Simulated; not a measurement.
Input (SVWN5/def2-TZVP):

Input:
```yaml
crystal:
  periodic: [false, false, false]
  atoms:
    - {symbol: La, position_ang: [-0.00000000, -0.00000000, -0.28495569]}
    - {symbol: F, position_ang: [0.00000000, 0.00000000, 1.80471940]}
basis:
  gaussian:
    orbitals: def2-TZVP
hamiltonian:
  xc: {name: SVWN5}
relax: {f_tol: 0.003, max_steps: 100}
```

End of the output:

```
mean field -3558.73562656 eV, -130.7811220786 hartree, gradient 9.5e-6 eV, S^2 0.000000; 0 other end points of the search recorded, 0 dependent functions left out
the calculation of the forces begins
reference -3558.73566826 eV, -130.7811236108 hartree; 10, 10 occupied and 61, 61 virtual orbitals, 474 factors
relax step   5: F+E_penalty+E_count = -3558.73562656 eV  Δ(F+E_penalty+E_count) = -6.148e-7 eV  max|allowed force component| = 7.728e-6 eV/Å  Δτ_max = 0.0001 Å  (19 SCF iters, accepted)
integrals: 0.02 GiB planned
474 factors; their error is unknown
mean field: 0.13 GiB planned
mean field evaluation 96: about -3557.3032 eV, gradient 3.7e0 eV
mean field -3558.73562656 eV, -130.7811220786 hartree, gradient 1.5e-5 eV, S^2 0.000000; 5 other end points of the search recorded, 0 dependent functions left out
the calculation of the forces begins
reference -3558.73566826 eV, -130.7811236108 hartree; 10, 10 occupied and 61, 61 virtual orbitals, 474 factors
Total energy: -3558.73566826 eV, -130.7811236108 hartree
Atom 0 at     0.000000     0.000000    -0.269244 Å, force    -0.000000     0.000000     0.000008 eV/Å
Atom 1 at    -0.000000    -0.000000     1.789008 Å, force     0.000000    -0.000000    -0.000008 eV/Å
Dipole moment:    -0.000000     0.000000    -0.424006 e Å
```
